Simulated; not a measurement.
Harmonic frequencies (cm⁻¹) at PBE0-D4/def2-TZVP from the program: 161, 205, 273, 409, 474, 648, 706, 751, 807, 857, 947, 2158, 2193, 2714, 3889.

Each molecule was computed in one conformer, which needn't be the lowest.

Q: Which molecule is it?
A. `FC1SC1=[Se]`
B. `Cl[CH](Cl)[InH2]`
C. `NC=C=S`
D. `[OH][GeH2][SH]`

A: D.

Wall-clock times of runs on species here: PBE0-D4/def2-TZVP vibrational analysis (4 runs), 78 s to 3.5 min each. They ran on 2 to 4 threads of Arm Neoverse V1 or Intel Xeon Platinum 8488C (where recorded). Some shared hosts; development build.
